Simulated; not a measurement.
cis-Ti(py)2Br4 (C10H10Br4N2Ti), relaxed as a singlet with RKS r2SCAN-D4/def2-SVP, starting from the GFN2-xTB geometry. Force threshold 0.03 eV/Å.

The restricted singlet is unstable towards broken spin symmetry in Hartree–Fock (as tested in another run); at r2SCAN-D4/def2-SVP this wasn't settled.

Start:

| atom | x (Å) | y (Å) | z (Å) |
| --- | --- | --- | --- |
| Br1 | 0.5383 | -1.8836 | -3.7133 |
| Br2 | -2.5501 | -0.0443 | -3.3704 |
| Br3 | 0.5287 | 1.5608 | -2.7481 |
| Br4 | -1.6301 | -2.5433 | -0.9997 |
| C5 | -0.6703 | 1.5575 | 0.3582 |
| C6 | -1.1889 | 2.3513 | 1.3659 |
| C7 | -2.5254 | 2.2140 | 1.7068 |
| C8 | -3.2844 | 1.2803 | 1.0210 |
| C9 | -2.6841 | 0.5265 | 0.0254 |
| C10 | 0.9624 | -1.2905 | 0.6572 |
| C11 | 2.0153 | -1.6231 | 1.4911 |
| C12 | 3.3109 | -1.5139 | 1.0109 |
| C13 | 3.4936 | -1.0655 | -0.2868 |
| C14 | 2.3821 | -0.7570 | -1.0542 |
| N15 | -1.3980 | 0.6567 | -0.3064 |
| N16 | 1.1325 | -0.8678 | -0.5981 |
| Ti17 | -0.5921 | -0.5462 | -2.0556 |
| H18 | 0.3691 | 1.6644 | 0.0674 |
| H19 | -0.5535 | 3.0663 | 1.8628 |
| H20 | -2.9620 | 2.8210 | 2.4850 |
| H21 | -4.3282 | 1.1327 | 1.2446 |
| H22 | -3.2660 | -0.2090 | -0.5201 |
| H23 | -0.0577 | -1.3823 | 1.0137 |
| H24 | 1.8145 | -1.9698 | 2.4920 |
| H25 | 4.1543 | -1.7734 | 1.6321 |
| H26 | 4.4790 | -0.9579 | -0.7094 |
| H27 | 2.5100 | -0.4040 | -2.0720 |

```
        step   energy (eV)  largest force component (eV/Å)  SCF passes
           1  -316766.2263                           0.669          34
           2  -316766.2840                           0.298          30
3 (rejected)  -316766.2775                           0.388          26
           4  -316766.3411                           0.221          23
           5  -316766.3494                           0.083          23
           6  -316766.3558                           0.063          23
           7  -316766.3574                           0.056          23
           8  -316766.3584                           0.028          25
```

Force components are those of the run's own axes.

End:

```tsv
atom	x (Å)	y (Å)	z (Å)
Br1	0.5275	-1.9134	-3.7651
Br2	-2.5737	0.0208	-3.3926
Br3	0.5987	1.5032	-2.6944
Br4	-1.6631	-2.4780	-0.9999
C5	-0.6487	1.5125	0.3503
C6	-1.1368	2.2722	1.4120
C7	-2.4820	2.1544	1.7648
C8	-3.2829	1.2682	1.0437
C9	-2.7123	0.5333	0.0061
C10	0.9290	-1.2649	0.6240
C11	1.9739	-1.5081	1.5138
C12	3.2882	-1.4070	1.0554
C13	3.5018	-1.0551	-0.2780
C14	2.4009	-0.8167	-1.0990
N15	-1.4178	0.6524	-0.3403
N16	1.1336	-0.9213	-0.6596
Ti17	-0.6182	-0.5711	-2.1587
H18	0.3902	1.6041	0.0225
H19	-0.4646	2.9530	1.9397
H20	-2.8997	2.7458	2.5849
H21	-4.3433	1.1387	1.2724
H22	-3.3027	-0.1798	-0.5732
H23	-0.1135	-1.3642	0.9367
H24	1.7476	-1.7831	2.5467
H25	4.1312	-1.6037	1.7244
H26	4.5088	-0.9640	-0.6918
H27	2.5277	-0.5282	-2.1448
```

By distances, no bond broke or formed. The bond that changes most is N15–Ti17, from 2.27 to 2.33 Å (atoms count from 1).

No frequencies were taken in this run, so the end may be a saddle point.

Hardware: 2 threads of AMD EPYC 7R13 on a shared host and a share (18 GiB) of an NVIDIA H100 80GB HBM3. Wall time 50 s, peak host memory 1.1 GiB.
